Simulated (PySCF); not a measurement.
Atom-mapped SMILES (the numbers label the heavy atoms): `[O:1]=[CH:2][c:3]1[cH:4][cH:5][c:6]([F:7])[cH:8][cH:9]1`. Hydrogens are named by the atom that carries them.

GIAO PBE0/pcSseg-1 shifts (PySCF 2.14.0 with density-fitted response routines, gas phase, non-relativistic, equivalent atoms averaged), each against references optimised in the same way as the molecule (H2O, TMS, CFCl3).

On the GFN2-xTB geometry: O1 657.3, C2 193.6, C6 177.0, C4/C9 139.4, C3 137.2, C5/C8 121.9, F7 -102.0, H(C2) 10.11, H(C4)/H(C9) 8.28, H(C5)/H(C8) 7.52 ppm.

What changes on the PBE0-D3(BJ)/def2-SVP geometry?

Answers


| atoms | δ (ppm) | change |
| --- | --- | --- |
| O1 | 658.3 | +1.0 |
| C2 | 191.7 | -1.9 |
| C6 | 174.4 | -2.6 |
| C4/C9 | 138.7 | -0.7 |
| C3 | 135.9 | -1.3 |
| C5/C8 | 121.1 | -0.8 |
| F7 | -97.4 | +4.6 |
| H(C2) | 9.82 | -0.29 |
| H(C4)/H(C9) | 8.06 | -0.22 |
| H(C5)/H(C8) | 7.31 | -0.21 |

Unscaled 19F shifts against computed CFCl3 carry errors that often reach 10 to 50 ppm.

Bonds between heavy atoms that differ most (equivalent bonds averaged): C6–F7 1.344 → 1.328 Å, C4–C5 1.380 → 1.389 Å, C2–C3 1.469 → 1.477 Å, C5–C6 1.386 → 1.393 Å, C3–C4 1.396 → 1.400 Å. Mean change of bonds to hydrogen: C–H +0.013 Å.

Run times: of two timed runs behind this (PBE0/pcSseg-1 NMR shielding; inputs of 14 atoms), the shorter took 20 s of wall time and the longer 26 s, on one thread (processor not recorded).
